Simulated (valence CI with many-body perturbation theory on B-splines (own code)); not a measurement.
## E1 transitions of Cf XCIV

Calculated by configuration interaction combined with many-body perturbation theory (CI+MBPT): three valence electrons over a frozen Dirac-Fock core [He], a basis of 11 s, 11 p, 9 d, 7 f, 5 g, 2 h, 1 i functions for each j, with the one-electron correlation potential Σ1 (screened to all orders), the two-electron term Σ2, the three-electron term Σ3, Breit, model QED; selected single and double excitations, second order for the rest (own B-spline code, finite nucleus).

The last digits are not significant, and no measured levels were compared; by estimate large intervals hold to a few tenths of a per cent, small ones and those within an open d or f shell to about a per cent.

Lines 51 to 100 of 238 in falling wavelength, among levels below 239570 × 10³ cm⁻¹, chosen from the strongest by gf and those to the six lowest levels. Wavelengths and rates use the calculated energies. Electric multipoles are in the length gauge, E1 and E2 with the static RPA response of the core. Weak lines are less certain than strong ones. Lines between different terms over intervals too small for the method are left out, as are lines whose strength nearly cancels. The highest levels of a list are the least certain.

Levels are named by their leading jj configuration (3d3/2^4 stands for four electrons in 3d with j = 3/2), which in mixed levels can hold well under half, so a name can repeat and another be missing. Letters in brackets count levels of one name in rising energy.

```
λ vac (nm)                          Upper                       Lower   A (s⁻¹)  S (a.u.)
    0.6895         (2s 2p1/2 3p3/2) J=5/2         (2s 2p1/2 3s) J=3/2  2.95e+13  2.86e-02
    0.6891  (2p1/2 2p3/2 3p3/2) J=5/2 [b]  (2p1/2 2p3/2 3s) J=3/2 [b]  9.53e+12  9.23e-03
    0.6877         (2s 2p1/2 3d5/2) J=3/2          (2p1/2^2 3s) J=1/2  1.33e+13  8.52e-03
    0.6859     (2s 2p1/2 3p3/2) J=3/2 [b]         (2s 2p1/2 3s) J=3/2  1.37e+13  8.70e-03
    0.6858     (2s 2p3/2 3p3/2) J=3/2 [b]         (2s 2p3/2 3s) J=1/2  1.68e+13  1.07e-02
    0.6844  (2p1/2 2p3/2 3p3/2) J=5/2 [b]      (2p1/2 2p3/2 3s) J=5/2  9.63e+12  9.14e-03
    0.6828     (2s 2p3/2 3p3/2) J=1/2 [b]         (2s 2p3/2 3s) J=1/2  2.44e+13  7.67e-03
    0.6795     (2s 2p3/2 3p3/2) J=5/2 [a]         (2s 2p3/2 3s) J=5/2  1.67e+13  1.55e-02
    0.2282        (2s 2p1/2 4s) J=1/2 [a]  (2s 2p1/2 3p3/2) J=3/2 [a]  2.80e+14  3.29e-03
    0.2281            (2s 2p1/2 4s) J=3/2      (2s 2p1/2 3p3/2) J=5/2  2.10e+14  4.93e-03
    0.2279                (2s^2 4s) J=1/2          (2s^2 3p3/2) J=3/2  2.91e+14  3.41e-03
    0.2086             (2s 2p3/2^2) J=5/2          (2s^2 2p3/2) J=3/2  5.73e+13  1.54e-03
    0.2072          (2p1/2 2p3/2^2) J=3/2      (2s 2p1/2 2p3/2) J=1/2  1.47e+14  2.58e-03
    0.2071          (2p1/2 2p3/2^2) J=3/2  (2s 2p1/2 2p3/2) J=3/2 [b]  1.77e+13  3.10e-04
    0.2069             (2s^2 4f7/2) J=7/2          (2s^2 3d5/2) J=5/2  6.30e+14  2.20e-02
    0.2065          (2p1/2 2p3/2^2) J=5/2  (2s 2p1/2 2p3/2) J=3/2 [b]  1.81e+14  4.73e-03
    0.2056     (2p1/2 2p3/2 3s) J=3/2 [b]     (2s 2p1/2 3s) J=1/2 [b]  1.36e+14  2.34e-03
    0.2056                (2p3/2^3) J=3/2          (2s 2p3/2^2) J=3/2  3.63e+14  6.23e-03
    0.2056      (2p1/2 2p3/2 3p3/2) J=7/2      (2s 2p1/2 3p3/2) J=5/2  1.70e+14  5.84e-03
    0.2053  (2p1/2 2p3/2 3d3/2) J=5/2 [a]      (2s 2p1/2 3d3/2) J=5/2  9.61e+13  2.46e-03
    0.2049  (2p1/2 2p3/2 3d3/2) J=5/2 [b]  (2s 2p1/2 3d3/2) J=3/2 [b]  1.06e+14  2.71e-03
    0.2049      (2p1/2 2p3/2 3d3/2) J=7/2      (2s 2p1/2 3d3/2) J=5/2  1.08e+14  3.67e-03
    0.2048      (2p1/2 2p3/2 3p1/2) J=5/2      (2s 2p1/2 3p1/2) J=3/2  1.79e+14  4.56e-03
    0.2047     (2s 2p3/2 3p3/2) J=5/2 [b]          (2s^2 3p3/2) J=3/2  2.33e+14  5.91e-03
    0.2047  (2p1/2 2p3/2 3p1/2) J=3/2 [b]  (2s 2p1/2 3p1/2) J=1/2 [b]  1.78e+14  3.02e-03
    0.2047  (2p1/2 2p3/2 3p3/2) J=5/2 [a]  (2s 2p1/2 3p3/2) J=3/2 [a]  1.28e+14  3.24e-03
    0.2044     (2s 2p3/2 3d5/2) J=7/2 [b]          (2s^2 3d5/2) J=5/2  6.74e+14  2.27e-02
    0.2043     (2s 2p3/2 3d3/2) J=3/2 [b]          (2s^2 3d3/2) J=3/2  2.45e+14  4.13e-03
    0.2043     (2s 2p3/2 3d3/2) J=5/2 [b]          (2s^2 3d3/2) J=3/2  1.40e+14  3.52e-03
    0.2042         (2p1/2 2p3/2 3s) J=5/2         (2s 2p1/2 3s) J=3/2  1.77e+14  4.45e-03
    0.2042         (2s 2p3/2 3p1/2) J=1/2          (2s^2 3p1/2) J=1/2  2.46e+14  2.07e-03
    0.2041     (2s 2p3/2 3p1/2) J=3/2 [b]          (2s^2 3p1/2) J=1/2  2.41e+14  4.04e-03
    0.2041            (2s 2p3/2 3s) J=1/2             (2s^2 3s) J=1/2  2.47e+14  2.07e-03
    0.2040  (2p1/2 2p3/2 3d3/2) J=3/2 [a]  (2s 2p1/2 3d3/2) J=3/2 [a]  1.37e+14  2.30e-03
    0.2039     (2s 2p3/2 3d5/2) J=5/2 [b]          (2s^2 3d5/2) J=5/2  2.48e+14  6.22e-03
    0.2038     (2s 2p1/2 2p3/2) J=3/2 [b]          (2s^2 2p1/2) J=1/2  2.41e+14  4.02e-03
    0.2038     (2s 2p3/2 3p3/2) J=3/2 [b]          (2s^2 3p3/2) J=3/2  2.27e+14  3.79e-03
    0.2037         (2s 2p1/2 2p3/2) J=1/2          (2s^2 2p1/2) J=1/2  2.51e+14  2.10e-03
    0.2036     (2s 2p3/2 3d5/2) J=3/2 [b]          (2s^2 3d5/2) J=5/2  1.54e+14  2.57e-03
    0.2036     (2s 2p3/2 3d3/2) J=1/2 [b]          (2s^2 3d3/2) J=3/2  2.38e+14  1.98e-03
    0.2036        (2s 2p3/2 3s) J=3/2 [b]             (2s^2 3s) J=1/2  2.31e+14  3.85e-03
    0.2036          (2p1/2^2 2p3/2) J=3/2          (2s 2p1/2^2) J=1/2  1.81e+14  3.01e-03
    0.2035     (2p1/2 2p3/2 3s) J=3/2 [a]     (2s 2p1/2 3s) J=1/2 [a]  1.46e+14  2.43e-03
    0.2034          (2p1/2 2p3/2^2) J=1/2  (2s 2p1/2 2p3/2) J=3/2 [b]  2.53e+14  2.10e-03
    0.2031          (2p1/2 2p3/2^2) J=3/2      (2s 2p1/2 2p3/2) J=5/2  1.94e+13  3.21e-04
    0.2029             (2s 2p3/2^2) J=1/2          (2s^2 2p3/2) J=3/2  1.91e+14  1.58e-03
    0.2029             (2s 2p3/2^2) J=3/2          (2s^2 2p3/2) J=3/2  3.71e+14  6.11e-03
    0.2025          (2p1/2 2p3/2^2) J=5/2      (2s 2p1/2 2p3/2) J=5/2  1.73e+14  4.26e-03
    0.2017          (2p1/2 2p3/2^2) J=3/2  (2s 2p1/2 2p3/2) J=3/2 [a]  1.83e+14  2.96e-03
    0.1999         (2s 2p1/2 4d3/2) J=5/2      (2s 2p1/2 3p3/2) J=5/2  9.09e+13  2.15e-03
```

The run behind this took 2.3 min on one thread of Arm Neoverse V1. The host was shared, so the time is rough.
